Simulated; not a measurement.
Values are calculated unless marked as measured or tabulated.
Isoelectronic series with 71 electrons, all held in the configuration [Xe] 4f14 5d1 6s2, which need not be the ground one along the series. Level of theory: scalar-relativistic Kohn-Sham, PBE, spin-unpolarised, spherical densities, point nucleus (a radial shooting solver on a logarithmic mesh with Libxc functionals). Total energies (hartree) and mean radii <r> (bohr):

| ion | E (hartree) | 5d | 6s | 4f |
|---|---|---|---|---|
| Lu | -14563.3445 | 2.930 | 3.644 | 0.7246 |
| W3+ | -16140.4014 | 1.674 | 2.509 | 0.6041 |
| Ir6+ | -17817.8738 | 1.345 | 2.020 | 0.5300 |
| Hg9+ | -19598.0995 | 1.153 | 1.722 | 0.4764 |
| Bi12+ | -21484.0467 | 1.019 | 1.512 | 0.4346 |
| Rn15+ | -23479.2156 | 0.9177 | 1.353 | 0.4007 |
| Ac18+ | -25587.6663 | 0.8374 | 1.227 | 0.3724 |
| U21+ | -27814.0959 | 0.7715 | 1.123 | 0.3483 |
| Am24+ | -30163.9564 | 0.7161 | 1.036 | 0.3274 |
| Cf27+ | -32643.6211 | 0.6687 | 0.9613 | 0.3090 |
| Md30+ | -35260.6133 | 0.6276 | 0.8960 | 0.2928 |
| Rf33+ | -38023.9257 | 0.5916 | 0.8384 | 0.2782 |
| Bh36+ | -40944.4734 | 0.5596 | 0.7868 | 0.2651 |
| Ds39+ | -44035.7574 | 0.5310 | 0.7403 | 0.2533 |
| Lv45+ | -50804.0705 | 0.4819 | 0.6590 | 0.2326 |

5d drops below 6s between Lu and W3+.

Time and hardware: 15 timed runs behind this took 0.14 to 0.22 s of wall time each (median 0.15 s), on one thread (processor not recorded).
